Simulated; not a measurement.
Reactions of `FC1N=C1[TeH]`.

Gas-phase electronic energies from the program, PBE0-D4/def2-TZVP geometries. CCSD(T)/CBS is the MP2 limit (def2-TZVPP, def2-QZVPP) plus CCSD(T) − MP2 in def2-TZVPP, frozen cores. This one scheme is used for every species, atoms too. Functionals use def2-TZVPP. B3LYP here is the variant with VWN-RPA as its local correlation; programs differ in this. No spin–orbit coupling; open shells (•) take unrestricted orbitals. Spin–orbit coupling would lower the free atoms: a little for C, F; strongly for Te. Elements past krypton have def2 core potentials. For I, Te outer-core shells are correlated without core-valence functions, so the limit isn't a true one: a few kJ/mol of doubt a bond, and 10 to 20 or more in all where bonds break to atoms. One conformer a species, not always the lowest.

```tsv
reaction	PBE0-D4 (kJ/mol)	B3LYP-D4 (kJ/mol)	CCSD(T)/CBS(def2) (kJ/mol)
`FC1N=C1[TeH]` + `CI` → `[TeH]CI` + `FC1C=N1`	41	42	32
`FC1N=C1[TeH]` + `NBO` → `NB(O)[TeH]` + `FC1C=N1`	-37	-30	-40
`FC1N=C1[TeH]` → 2 C• + F• + 2 H• + N• + Te•	2591	2554	2551
`FC1N=C1[TeH]` + NH₃ → `NC1=NC1F` + H₂Te	-20	-15	0
`FC1N=C1[TeH]` + `C[CH2][AlH2]` → `C[CH2][AlH][TeH]` + `FC1C=N1`	-144	-134	-146
`FC1N=C1[TeH]` + PH₃ → `P[TeH]` + `FC1C=N1`	-41	-36	-41
`FC1N=C1[TeH]` + H₂ → `[TeH]C1=NC1` + H–F	-67	-64	-79
`FC1N=C1[TeH]` + H₂ → H₂Te + `FC1C=N1`	-27	-24	-27
`FC1N=C1[TeH]` + `O[SiH2]F` → `O[SiH](F)[TeH]` + `FC1C=N1`	-70	-62	-67
```

Largest T1 diagnostic: 0.013, for PH₃.

Wall-clock times of runs on species here (2 to 11 atoms): PBE0-D4/def2-TZVPP single point (18 runs), 0.05 to 3.2 s each; PBE0-D4/def2-TZVP vibrational analysis (17 runs), 0.15 s to 1.8 min each. They ran on 2 to 4 threads of various AMD EPYC, Arm Neoverse and Intel Xeon processors (where recorded). Some hosts were shared, so the times are rough. The program was a development build.
